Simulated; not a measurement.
Mg I, 12 electrons, occupied as [Ne] 3s2. All-electron calculation, non-relativistic Kohn-Sham, exchange-only B88, spin-polarised, spherical densities, point nucleus. Program: a radial shooting solver on a logarithmic mesh with Libxc functionals.

Local quantities along the radius. ELF = 1/(1 + alpha^2) is the electron localisation function; alpha = (tau - tau_W)/tau_unif compares the Pauli kinetic energy density with that of the uniform gas (summed over spins).

r (bohr)	ELF	alpha
0.007164	1.000	0.007605
0.009329	1.000	0.008159
0.01215	1.000	0.008943
0.01594	1.000	0.01012
0.02076	1.000	0.01186
0.02725	1.000	0.01468
0.03548	1.000	0.01929
0.0462	0.999	0.02756
0.06065	0.998	0.04461
0.07897	0.993	0.08195
0.1028	0.969	0.1776
0.135	0.821	0.4666
0.1758	0.401	1.222
0.2289	0.186	2.089
0.3004	0.314	1.477
0.3911	0.660	0.7183
0.5134	0.835	0.4447
0.6685	0.865	0.3943
0.8705	0.809	0.4856
1.143	0.507	0.9854
1.488	0.099	3.020
1.937	0.113	2.808
2.543	0.840	0.4364
3.311	0.998	0.04580
4.312	1.000	0.004159
5.659	1.000	0.0002555
7.369	1.000	9.765e-06
9.673	1.000	1.421e-07

On this mesh the ELF has minima near r = 0.23, 1.7 bohr, which separate the shells, and maxima near 0.67 (0.87).

Time and hardware: the calculation behind this took 0.09 s on one thread (processor not recorded).
